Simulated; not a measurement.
A made-up structure of CH$_{3}$NSi$_{2}$, singlet:

N1  (-2.094, 0.964, -0.086)
Si2  (-0.666, 0.286, -0.122)
C3  (0.734, -0.150, 0.904)
Si4  (1.220, -0.718, -0.677)
H5  (-2.724, 1.093, -0.860)
H6  (1.046, -0.073, 1.939)
H7  (-2.448, 1.067, 0.865)
(Å)

It is relaxed with PBE-D4/def2-SVP and then PBE0-D4/def2-TZVP. Atoms count as bonded within 1.22 times the sum of their covalent radii (H–H: 0.88 Å). The end point is not checked to be a true minimum.

(1) Does its bonding change? (A judgement: the text doesn't fix the answer.)

Results:

(1) By the calculation: No: no bond forms or breaks.

Where it ends: The first stage lowers the energy by 0.73 eV in 9 steps. It ends as CH₃NSi₂ ([NH2][Si]1[CH][Si]1):
N1  (-2.119, 0.915, -0.023)
Si2  (-0.605, 0.214, -0.284)
C3  (0.632, -0.126, 0.885)
Si4  (1.415, -0.724, -0.649)
H5  (-2.780, 1.078, -0.762)
H6  (0.969, -0.098, 1.914)
H7  (-2.446, 1.210, 0.883)
(Å)

Labels in which every atom is bracketed show which atoms are joined, not bond orders.

For scale, one of the runs: PBE0-D4/def2-TZVP relaxation, 154 basis functions, launched by `dft run in.yaml --threads 2 --pin off --events-out ev --progress --plain --max-ram 4352MiB`. Hardware: 2 CPU threads of an Arm Neoverse V1, shared host. Wall time about 27 s.
